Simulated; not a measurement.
Calculated with an electronic-structure code (gas phase, PBE0-D4/def2-TZVP geometries, no zero-point term in ΔE). CCSD(T)/CBS is the MP2 limit (def2-TZVPP, def2-QZVPP) plus CCSD(T) − MP2 in def2-TZVPP, frozen cores. This one scheme is used for every species. For Ge outer-core shells are correlated without core-valence functions, which leaves a few kJ/mol of doubt a bond. Scalar relativity is left out up to krypton. One conformer a species, not always the lowest.

`[OH][Ge]([OH])([SH])[Cl]` + H₂ → `[OH][GeH]([OH])[Cl]` + H₂S  (hydrogenolysis of a Ge–S bond)

```tsv
species	CCSD(T)/CBS(def2) energy (Eh)
`[OH][Ge]([OH])([SH])[Cl]`	-3085.94909
H₂	-1.17544
`[OH][GeH]([OH])[Cl]`	-2688.14170
H₂S	-398.97279
```

Problem. Work out ΔE.

Solution. ΔE = (-2688.14170) + (-398.97279) − (-3085.94909) − (-1.17544) = 0.01004 Eh = +26.4 kJ/mol.

Problem. What do rigid-rotor, harmonic-oscillator terms from PBE0-D4/def2-TZVP frequencies (298.15 K, 1 bar) make of the CCSD(T)/CBS value? (An estimate is asked.)

Solution. The calculation gave: ΔZPE = +9.5 kJ/mol, ΔH = +31.3 kJ/mol, ΔS = 14 J/(mol·K), ΔG = +27.0 kJ/mol. Modes under 50 cm⁻¹ make the entropy rough.

Largest T1 diagnostic among the species: 0.011.

At CCSD(T), def2-SVP lies −12.3 kJ/mol from the extrapolated value and def2-TZVPP −1.7 kJ/mol. The D4 term adds +12.3 kJ/mol with B3LYP and +6.7 kJ/mol with PBE0; it sums over pairs of atoms, weighted by their polarisabilities, and B3LYP, whose exchange is more repulsive, gets the larger term.

B3LYP here is the variant with VWN-RPA as its local correlation; programs differ in this.

Wall-clock times of runs on species here (2 to 8 atoms): CCSD(T)/def2-TZVPP single point (4 runs), 0.1 s to 3.7 min each on 2 to 4 threads, plus one NVIDIA H100 GPU for one of the runs; PBE0-D4/def2-TZVP vibrational analysis (4 runs), 0.15 s to 2.7 min each on 2 to 4 threads. They ran on AMD EPYC 7R13 or Arm Neoverse V1 (where recorded). Some hosts and some GPUs were shared, and the program was a development build.
